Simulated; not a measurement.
Charge is removed step by step from the 6p down level of Db3+, starting from [Hg] 5f14 6p(up 3, down 3) 6d2. Calculated with a radial shooting solver on a logarithmic mesh with Libxc functionals: non-relativistic Kohn-Sham, r2SCAN, spin-polarised, spherical densities, point nucleus; open shells are filled with parallel spins first (spin-orbit coupling, left out, can overturn this in heavy ions); meta-GGA in the generalised Kohn-Sham scheme; relativity is left out, which matters for an element this heavy.

removed (e)  E - E(0) (eV)  eigenvalue (eV)  E minus straight line (eV)
0                    0.000          -58.115                       0.000
0.25                14.922          -61.262                      -1.191
0.5                 30.633          -64.435                      -1.591
0.75                47.141          -67.629                      -1.196
1                   64.449          -70.841                       0.000

Removing the whole electron costs 64.449 eV by Delta-SCF, against 58.115 eV from minus the eigenvalue at the starting occupation. Slater's transition state (half an electron removed) gives 64.435 eV. Integrating minus the eigenvalue over the occupation (Janak's theorem) gives 64.449 eV. The mean slope of the eigenvalue, de/dn, is 12.7 eV per electron.

Run times: 5 timed runs behind this took 0.27 to 0.28 s of wall time each (median 0.28 s), on one thread (processor not recorded).
